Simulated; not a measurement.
Values are calculated unless marked as measured or tabulated.
Species: Eu III. Configuration: [Kr] 4d10 4f7 5s2 5p5.75 5f0.25 (fractional occupations, a model configuration).

Code: a radial shooting solver on a logarithmic mesh with Libxc functionals. Model: Dirac Kohn-Sham, XLYP, spin-unpolarised, spherical densities, finite nucleus; open shells fill j = l - 1/2 first; Fermi nuclear charge, rms radius 5.1115 fm.

Energy parts (hartree):
part                       energy
total                 -10852.0834
kinetic                11798.9102
electron-nucleus      -26593.8471
Hartree                 4187.2423
exchange-correlation    -244.3887

Orbitals (lengths in bohr, moments of r in powers of bohr; <r^-3> diverges for s and p1/2; r(max) is where P^2 peaks):
| orbital | occ. | eigenvalue (hartree) | <1/r> | r(max) | <r^2> | <r^-3> | small-component weight |
|---|---|---|---|---|---|---|---|
| 1s1/2 | 2 | -1776.390 | 70.23 | 0.01420 | 0.0006792 | - | 5.50e-02 |
| 2s1/2 | 2 | -292.0333 | 16.72 | 0.08071 | 0.01062 | - | 1.21e-02 |
| 2p1/2 | 2 | -277.1151 | 16.70 | 0.06106 | 0.007722 | - | 1.22e-02 |
| 2p3/2 | 4 | -253.2884 | 14.82 | 0.06679 | 0.008960 | 9390 | 1.13e-02 |
| 3s1/2 | 2 | -64.67903 | 6.087 | 0.2291 | 0.07108 | - | 3.81e-03 |
| 3p1/2 | 2 | -58.23000 | 6.003 | 0.2162 | 0.06632 | - | 3.76e-03 |
| 3p3/2 | 4 | -53.37376 | 5.528 | 0.2283 | 0.07346 | 1975 | 3.52e-03 |
| 3d3/2 | 4 | -42.20242 | 5.404 | 0.1817 | 0.05885 | 330.8 | 3.40e-03 |
| 3d5/2 | 6 | -41.14557 | 5.286 | 0.1852 | 0.06085 | 295.2 | 3.33e-03 |
| 4s1/2 | 2 | -13.27987 | 2.538 | 0.5277 | 0.3620 | - | 1.21e-03 |
| 4p1/2 | 2 | -10.78909 | 2.432 | 0.5328 | 0.3821 | - | 1.13e-03 |
| 4p3/2 | 4 | -9.71758 | 2.271 | 0.5587 | 0.4217 | 436.6 | 1.05e-03 |
| 4d3/2 | 4 | -5.61635 | 2.050 | 0.5686 | 0.4887 | 61.62 | 8.81e-04 |
| 4d5/2 | 6 | -5.42429 | 2.010 | 0.5770 | 0.5046 | 54.25 | 8.58e-04 |
| 4f5/2 | 6 | -0.67020 | 1.427 | 0.5903 | 1.202 | 7.007 | 4.73e-04 |
| 4f7/2 | 1 | -0.64740 | 1.408 | 0.5956 | 1.249 | 6.739 | 4.63e-04 |
| 5s1/2 | 2 | -2.20346 | 0.9671 | 1.232 | 2.131 | - | 2.52e-04 |
| 5p1/2 | 2 | -1.53160 | 0.8506 | 1.347 | 2.717 | - | 1.99e-04 |
| 5p3/2 | 3.75 | -1.38872 | 0.7943 | 1.424 | 3.057 | 57.40 | 1.78e-04 |
| 5d3/2 | 0 | -0.56233 | 0.5170 | 1.968 | 7.177 | 3.620 | 7.59e-05 |
| 5d5/2 | 0 | -0.55134 | 0.5061 | 2.010 | 7.451 | 3.139 | 7.29e-05 |
| 5f5/2 | 0.25 | -0.18593 | 0.1867 | 5.715 | 48.26 | 0.1008 | 1.24e-05 |
| 5f7/2 | 0 | -0.18561 | 0.1869 | 5.737 | 48.53 | 0.1043 | 1.27e-05 |
| 6s1/2 | 0 | -0.56691 | 0.3635 | 3.177 | 13.53 | - | 4.35e-05 |

The highest occupied level is 5f5/2 at -5.060 eV. The configuration is held as typed, so some empty levels lie below it. The density falls to 0.001 e/bohr^3 at r = 3.52 bohr. The electron density at the nucleus is 5.795e+05 e/bohr^3. Summed over all electrons, <r^2> = 51.09 bohr^2, which gives a Langevin (diamagnetic) susceptibility term of -40.5 x 10^-6 cm^3/mol.

Cost: the run behind this took 0.22 s on one thread (processor not recorded).
